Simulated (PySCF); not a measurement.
An unknown gives this computed stick spectrum. Computed with PySCF, TDDFT CAM-B3LYP/def2-SVPD, vertical, gas phase, core orbitals frozen in the response. Geometries: PBE0-D3(BJ)/def2-SVP, one conformer each.

| state | E (eV) | f | main configurations (H = HOMO, L = LUMO) |
| --- | --- | --- | --- |
| S1 | 5.72 | 0.015 | H→L+1 (82%), H→L+6 (9%) |
| S2 | 5.94 | 0.062 | H→L (72%), H→L+2 (20%) |
| S3 | 6.44 | 0.032 | H→L+2 (67%), H→L (19%) |
| S4 | 7.04 | 0.051 | H→L+3 (58%), H→L+5 (20%) |
| S5 | 7.23 | 0.203 | H→L+5 (56%), H→L+3 (26%) |
| S6 | 7.40 | 0.012 | H→L+6 (62%), H→L+1 (10%) |
| S7 | 7.46 | 0.029 | H→L+7 (64%), H→L+6 (10%) |
| S8 | 7.49 | 0.0019 | H→L+4 (59%), H→L+13 (13%) |
| S9 | 7.75 | 0.106 | H-1→L+1 (65%), H→L+4 (18%) |
| S10 | 7.81 | 0.0047 | H-1→L (70%), H-1→L+2 (14%) |

Orbital energies (eV): HOMO-3 -10.11, HOMO-2 -9.92, HOMO-1 -9.23, HOMO -7.38, LUMO 1.13, LUMO+1 1.47, LUMO+2 1.60.

Question: Which candidate is it?
A. `[SiH3]O[C@H]1COCC[SiH2]1`
B. `C1C[SiH2]CCO1`
C. `CP(C)[Si](C)(C)C`
D. `[H]/N=C\[C@H]1C=CC[SiH2]1`

Answer: C. Its S1 lies at 5.72 eV; the nearest of the others has S1 at 5.44 eV. S1 is HOMO→LUMO+1 (82%), HOMO→LUMO+6 (9%). Löwdin shares by element: HOMO phosphorus 58%, carbon 18% or more, silicon 10%; LUMO carbon 24% or more, silicon 10% (atoms not listed hold the other 66%). At the same level the other candidates give, for their lowest levels:
- `[SiH3]O[C@H]1COCC[SiH2]1`: 6.40 eV (f 0.002); 7.01 eV (f 0.007); 7.38 eV (f 0.004); 7.46 eV (f 0.007); 7.60 eV (f 0.033); T1 6.08 eV; HOMO -8.59, LUMO 0.94 eV
- `[H]/N=C\[C@H]1C=CC[SiH2]1`: 5.44 eV (f 0.003); 6.78 eV (f 0.061); 6.95 eV (f 0.037); 6.98 eV (f 0.029); 7.10 eV (f 0.003); T1 4.31 eV; HOMO -8.80, LUMO 0.89 eV
- `C1C[SiH2]CCO1`: 7.08 eV (f 0.013); 7.76 eV (f 0.000); 7.85 eV (f 0.009); 8.01 eV (f 0.015); 8.10 eV (f 0.019); T1 6.89 eV; HOMO -8.86, LUMO 1.17 eV

Shape of the structure used: `[CH3:1][P:2]([CH3:3])[Si:4]([CH3:5])([CH3:6])[CH3:7]`: C1–P2–Si4–C5 -171°.
Triplets come from the Tamm–Dancoff approximation.

Without π bonds the low states may be Rydberg-like; a valence basis with one diffuse set may place them up to an eV too high.

Timing: 4 timed runs behind this (TDDFT CAM-B3LYP/def2-SVPD; inputs of 16 to 22 atoms) needed 2.8 to 9.9 min of wall time each, on one thread of Arm Neoverse N1 or Arm Neoverse V2. The hosts were shared with other jobs, which can slow a run.
